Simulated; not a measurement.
Harmonic frequencies (cm⁻¹) at PBE0-D4/def2-TZVP from the program: 121, 342, 349, 431, 439, 622, 833, 1925, 3881.

Each molecule was computed in one conformer, which needn't be the lowest.

**Question.** Which molecule is it?
A. `[SH][InH2]`
B. `[OH][InH][Cl]`
C. `[F][In]([F])[SH]`
D. `[F][In]([SH])[SH]`

**Answer.** B.

Wall-clock times of runs on species here: PBE0-D4/def2-TZVP vibrational analysis (4 runs), 27 to 59 s each. They ran on 2 to 4 threads of Arm Neoverse V2 (where recorded). Some shared hosts; development build.
